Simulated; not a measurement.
`O=C(F)C(F)(F)F` and `COC(=O)C(F)(F)F` differ in one atom or group.

PBE0-D4/def2-TZVP geometries, multiplicity 1.

```
                                        property  `O=C(F)C(F)(F)F`
               LUMO energy (PBE/def2-TZVPP) / eV             -2.91
           LUMO energy (ωB97M-V/def2-TZVPP) / eV              0.64
  zero-point energy (PBE0-D4/def2-TZVP) / kJ/mol              70.0
             LUMO energy (B3LYP/def2-TZVPP) / eV             -2.12
             HOMO energy (B3LYP/def2-TZVPP) / eV             -9.86
size of the dipole moment (B3LYP/def2-TZVPP) / D              0.73
```

Q: Give the same properties after the change, and the shifts. (Best estimate.)

A: Computed: 
```
                                        property  `COC(=O)C(F)(F)F`  shift
               LUMO energy (PBE/def2-TZVPP) / eV              -1.94   0.97
           LUMO energy (ωB97M-V/def2-TZVPP) / eV               1.51   0.87
  zero-point energy (PBE0-D4/def2-TZVP) / kJ/mol              177.2  107.2
             LUMO energy (B3LYP/def2-TZVPP) / eV              -1.15   0.97
             HOMO energy (B3LYP/def2-TZVPP) / eV              -8.74   1.12
size of the dipole moment (B3LYP/def2-TZVPP) / D               2.93   2.20
```

With PBE0 the HOMO rises by 1.12 eV and the LUMO rises by 0.95 eV, so the gap narrows by about 0.17 eV. PBE moves the HOMO by 1.07 eV and ωB97M-V by 1.10 eV. The zero-point energy changes by 107.2 kJ/mol with +12 modes. Dipoles are sizes alone; their direction can turn.

B3LYP here is the variant with VWN-RPA as its local correlation; programs differ in this.

Positive LUMOs are unbound, so they and the gaps depend on the basis.

Wall-clock times of runs on species here (7 to 11 atoms): PBE0-D4/def2-TZVPP single point (2 runs), 1.9 to 2.2 s each on 2 to 4 threads, plus one NVIDIA H100 GPU for one of the runs; PBE0-D4/def2-TZVP vibrational analysis (2 runs), 79 to 95 s each on 2 to 4 threads, plus one NVIDIA H100 GPU for one of the runs. They ran on AMD EPYC 7R13 or Arm Neoverse V2. The hosts and some GPUs were shared, so the times are rough. The program was a development build.
